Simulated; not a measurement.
The einsteinium ion Es3+, 96 electrons, occupied as [Rn] 5f9 6d1 (not the ground configuration).

All-electron calculation, scalar-relativistic Kohn-Sham, r2SCAN, spin-polarised, spherical densities, finite nucleus; open shells are filled with parallel spins first (spin-orbit coupling, left out, can overturn this in heavy ions); meta-GGA in the generalised Kohn-Sham scheme; Fermi nuclear charge, rms radius 5.85 fm (estimated from 0.836 A^(1/3) + 0.57 fm). Program: a radial shooting solver on a logarithmic mesh with Libxc functionals.

Energy parts (eV):
part                       energy
total                  -919653.88
kinetic                1117688.84
electron-nucleus      -2358036.97
Hartree                 335364.31
exchange-correlation    -14670.07

Orbitals (lengths in bohr, moments of r in powers of bohr; <r^-3> diverges for s and p1/2):
| orbital | occ. | eigenvalue (eV) | <r^2> | <1/r> | <r^-3> |
|---|---|---|---|---|---|
| 1s up | 1 | -139172.1 | 0.0002114 | 140.8 | - |
| 1s down | 1 | -139172.1 | 0.0002114 | 140.8 | - |
| 2s up | 1 | -26851.15 | 0.003124 | 33.28 | - |
| 2s down | 1 | -26851.12 | 0.003124 | 33.28 | - |
| 2p up | 3 | -21688.10 | 0.002917 | 26.56 | 65360 |
| 2p down | 3 | -21688.06 | 0.002917 | 26.56 | 65370 |
| 3s up | 1 | -6979.388 | 0.02003 | 12.18 | - |
| 3s down | 1 | -6978.318 | 0.02003 | 12.18 | - |
| 3p up | 3 | -5566.095 | 0.02218 | 10.32 | 16360 |
| 3p down | 3 | -5564.953 | 0.02217 | 10.32 | 16360 |
| 3d up | 5 | -4472.187 | 0.01862 | 9.471 | 1684 |
| 3d down | 5 | -4471.297 | 0.01862 | 9.472 | 1685 |
| 4s up | 1 | -1887.346 | 0.09094 | 5.332 | - |
| 4s down | 1 | -1886.850 | 0.09098 | 5.330 | - |
| 4p up | 3 | -1425.695 | 0.1083 | 4.601 | 4476 |
| 4p down | 3 | -1425.401 | 0.1083 | 4.599 | 4472 |
| 4d up | 5 | -1006.914 | 0.1173 | 4.148 | 426.8 |
| 4d down | 5 | -1006.523 | 0.1173 | 4.147 | 426.4 |
| 4f up | 7 | -581.6163 | 0.1118 | 3.805 | 97.93 |
| 4f down | 7 | -580.7344 | 0.1117 | 3.804 | 97.87 |
| 5s up | 1 | -461.7247 | 0.3761 | 2.444 | - |
| 5s down | 1 | -458.7784 | 0.3739 | 2.455 | - |
| 5p up | 3 | -315.3312 | 0.4822 | 2.087 | 1127 |
| 5p down | 3 | -311.3208 | 0.4795 | 2.097 | 1140 |
| 5d up | 5 | -172.2503 | 0.6470 | 1.760 | 91.20 |
| 5d down | 5 | -167.5659 | 0.6453 | 1.767 | 92.16 |
| 5f up | 7 | -40.4530 | 1.320 | 1.251 | 11.85 |
| 5f down | 2 | -35.9260 | 1.371 | 1.238 | 11.66 |
| 6s up | 1 | -93.6492 | 1.747 | 1.065 | - |
| 6s down | 1 | -90.0540 | 1.782 | 1.051 | - |
| 6p up | 3 | -57.2168 | 2.648 | 0.8419 | 192.8 |
| 6p down | 3 | -54.5232 | 2.702 | 0.8304 | 185.3 |
| 6d up | 1 | -25.5267 | 5.538 | 0.5730 | 8.995 |
| 6d down | 0 | -23.3110 | 5.740 | 0.5651 | 8.722 |

The highest occupied level is 6d up at -25.527 eV. The electron density at the nucleus is 1.255e+07 e/bohr^3 (large components only). The density falls to 0.001 e/bohr^3 at r = 3.55 bohr. Spin moment in Bohr magnetons: 6. Summed over all electrons, <r^2> = 51.15 bohr^2, which gives a Langevin (diamagnetic) susceptibility term of -40.5 x 10^-6 cm^3/mol.

Run time: the run behind this needed 0.24 s of wall time on one thread (processor not recorded).
